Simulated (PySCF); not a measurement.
Compound: C₈H₁₁NO.
Atom-mapped SMILES: `[CH3:1][CH2:2][CH2:3][c:4]1[cH:5][cH:6][n+:7]([O-:8])[cH:9][cH:10]1`

Probes without a nucleus sit at each ring's centroid and 1 Å off its mean plane on both sides; NICS is minus the shielding there, NICSzz its component along the normal. Level: GIAO PBE0/pcSseg-1 (PySCF, non-relativistic, gas phase) on the GFN2-xTB geometry, one conformer.

Ring bond lengths (Å), with Mayer bond orders in brackets: C4–C5 1.392 (1.36), C5–C6 1.373 (1.44), C6–N7 1.354 (1.13), N7–C9 1.354 (1.13), C9–C10 1.373 (1.44), C10–C4 1.392 (1.36).

**Question.** Give the NICS values of each ring in ppm.

**Answer.** 
```
              ring                                               type  NICS(0)  NICS(1), two faces  NICS(1)zz, two faces  rms pucker (Å)  centre to ring atoms, mean (Å)
C4–C5–C6–N7–C9–C10  6-membered ring with N; formal bonds all aromatic     -6.6         -8.6 / -8.6         -20.3 / -21.0            0.00                            1.37
```

**Question.** What can be read from them?

**Answer.** 
- C4–C5–C6–N7–C9–C10: mean NICS(1)zz -20.6 ppm, shielded. The ring is flat and has no four-coordinate atom; by the NICS criterion it is aromatic.

**Question.** How equal are the bonds by HOMA? HOMA takes Krygowski's 1993 parameters.

**Answer.** 
- C4–C5–C6–N7–C9–C10: HOMA 0.97; the largest term is that of C5–C6, α(R − Ropt)² = 0.06. The geometric and the magnetic index point the same way.

Time: 92 s of wall time; peak memory 1.0 GiB. Hardware: one thread, Arm Neoverse N1 (aarch64) (shared host). This is the whole shielding run at PBE0/pcSseg-1, SCF included.

Shape of the structure used: `[CH3:1][CH2:2][CH2:3][c:4]1[cH:5][cH:6][n+:7]([O-:8])[cH:9][cH:10]1`: C1–C2–C3–C4 180°, C2–C3–C4–C5 89°.
